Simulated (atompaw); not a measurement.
Building the PAW (atompaw) potential for Dy (PBE, scalar-relativistic).

Input for atompaw 4.2.0.5:

```
Dy 66
GGA-PBE scalarrelativistic loggrid 2001 logderivrange -6 5 276
6 6 5 4 0 0
6 1 0
5 2 1
4 3 9
0 0 0
c
c
c
c
v
v
c
c
c
v
v
c
c
v
v
3
3.00 2.65 2.80 1.55
n
n
y
0.15
n
y
1.3
n
custom polynom vanderbiltortho gaussian
bessel
1.85
0.60
1.90
3.00
3.00
3.00
0.80
0.80
PWSCFOUT
UPFDX 0.0125d0 UPFXMIN -7.d0 UPFZMESH 66.d0
END
```

Command:

```bash
atompaw < Dy.input > Dy.log
```

The program printed (summary file):

```
Completed calculations for Dy (AE)

 Exchange-correlation type: GGA, Perdew-Burke-Ernzerhof

 Radial integration grid is logarithmic
 r0 =   1.0276580E-04 h =   6.7825429E-03   n =      2001 rmax =   8.0000000E+01

 Scalar relativistic calculation

 AEatom converged in  51 iterations
   nz     =  66.00
   delta  =       2.841672040683E-15

 All Electron Orbital energies:
  n  l      occupancy      energy
  1  0      2.0000000E+00 -3.9446262E+03
  2  0      2.0000000E+00 -6.5730251E+02
  3  0      2.0000000E+00 -1.4676632E+02
  4  0      2.0000000E+00 -2.9462801E+01
  5  0      2.0000000E+00 -3.8828672E+00
  6  0      2.0000000E+00 -3.1346197E-01
  2  1      6.0000000E+00 -5.8321910E+02
  3  1      6.0000000E+00 -1.2402862E+02
  4  1      6.0000000E+00 -2.1968970E+01
  5  1      6.0000000E+00 -2.0955637E+00
  6  1      0.0000000E+00 -9.7878998E-02
  3  2      1.0000000E+01 -9.4807051E+01
  4  2      1.0000000E+01 -1.1765745E+01
  5  2      1.0000000E+00 -1.6993095E-01
  4  3      9.0000000E+00 -6.7531938E-01

 Total energy
   Total                    :   -24314.18859240408347

 ---
 Completed calculations for Dy (SC)

 Exchange-correlation type: GGA, Perdew-Burke-Ernzerhof

 Radial integration grid is logarithmic
 r0 =   1.0276580E-04 h =   6.7825429E-03   n =      2001 rmax =   8.0000000E+01

 Scalar relativistic calculation

 SCatom converged in   4 iterations
   nz     =  66.00
   delta  =       1.999244266755E-15

 Valence Electron Orbital energies:
  n  l      occupancy      energy
   5  0      2.0000000E+00 -3.8828672E+00
   6  0      2.0000000E+00 -3.1346197E-01
   5  1      6.0000000E+00 -2.0955637E+00
   6  1      0.0000000E+00 -9.7878998E-02
   5  2      1.0000000E+00 -1.6993095E-01
   4  3      9.0000000E+00 -6.7531938E-01

 Total energy
   Total                    :   -24314.18859239894664
   Valence                  :     -776.48608821304288

 PAW parameters:
       lmax =            3
         rc =    3.0018924647753131
        irc =         1517
   rc_shape =    2.6568805086163367
    rc_vloc =    2.8050323718509307
    rc_core =    1.5547338671546513
   Vloc: truncated form - Vps(r)=A.sin(qr)/r for r<rc
   Projector type: polynomial pseudization + Vanderbilt ortho.
   Gaussian compensation charge shape with gausstol =   1.0000E-04

 Number of basis functions     8
 No.   n  nodes  l      Energy         Cp coeff         Occ
  1    5    4    0   -0.3882867E+01 -0.2001246E+00  0.2000000E+01
  2    6    5    0   -0.3134620E+00 -0.1654362E+01  0.2000000E+01
  3    5    3    1   -0.2095564E+01 -0.1542303E+00  0.6000000E+01
  4    6    4    1   -0.9787900E-01  0.4813573E+02  0.0000000E+00
  5    5    2    2   -0.1699310E+00  0.1607828E+04  0.1000000E+01
  6  999    3    2    0.1500000E+00  0.9027059E+02  0.0000000E+00
  7    4    0    3   -0.6753194E+00 -0.2499184E+00  0.9000000E+01
  8  999    1    3    0.1300000E+01 -0.2098296E+01  0.0000000E+00

 Eigenvalues of overlap operator (in the basis of projectors):
    1        2.08371622E-01
    2        2.89377365E-01
    3        5.40378483E-01
    4        1.59887447E+00
    5        1.92145439E+01
    6        1.92914318E+01
    7        5.20251064E+02
    8        6.84255737E+02

 Orbital leakage outside PAW augmentation regions
   orb  is_core?  %out_of_sphere
   1 0    T           0.00
   2 0    T           0.00
   3 0    T           0.00
   4 0    T           0.00
   5 0    F           0.19
   6 0    F          72.73
   2 1    T           0.00
   3 1    T           0.00
   4 1    T           0.00
   5 1    F           1.41
   6 1    F          92.56
   3 2    T           0.00
   4 2    T           0.00
   5 2    F          36.79
   4 3    F           0.32

 Summary of PAW energies
   Total valence energy     :   -776.48620947893960
   Smooth energy            :    281.89613109953763
   One center               :  -1058.38234057847717
   Smooth kinetic           :    213.20385784997751
   Vloc energy              :     82.17062234197935
   Smooth exch-corr         :    -27.85844649047693
   One-center xc            :   -497.38260235178495
```

The run took about 22 s on one core of a shared server CPU.
